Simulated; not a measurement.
Harmonic frequencies (cm⁻¹) at PBE0-D4/def2-TZVP from the program: 30, 67, 87, 196, 290, 304, 402, 432, 520, 563, 589, 707, 761, 859, 939, 940, 1099, 1306, 1920, 1925, 2214, 2228, 2230, 2577.

Each molecule was computed in one conformer, which needn't be the lowest.

(1) Which molecule is it?
A. `F[BH][SnH2][SiH3]`
B. `B[SiH]1BS1`
C. `F[SiH2][BH][SnH3]`
D. `CC(=N)C#N`

Answers

(1) A.

Wall times of runs on species here: PBE0-D4/def2-TZVP vibrational analysis (4 runs), 93 s to 2.1 min each. They ran on 2 to 4 threads of various AMD EPYC, Arm Neoverse and Intel Xeon processors. Shared hosts; development build.
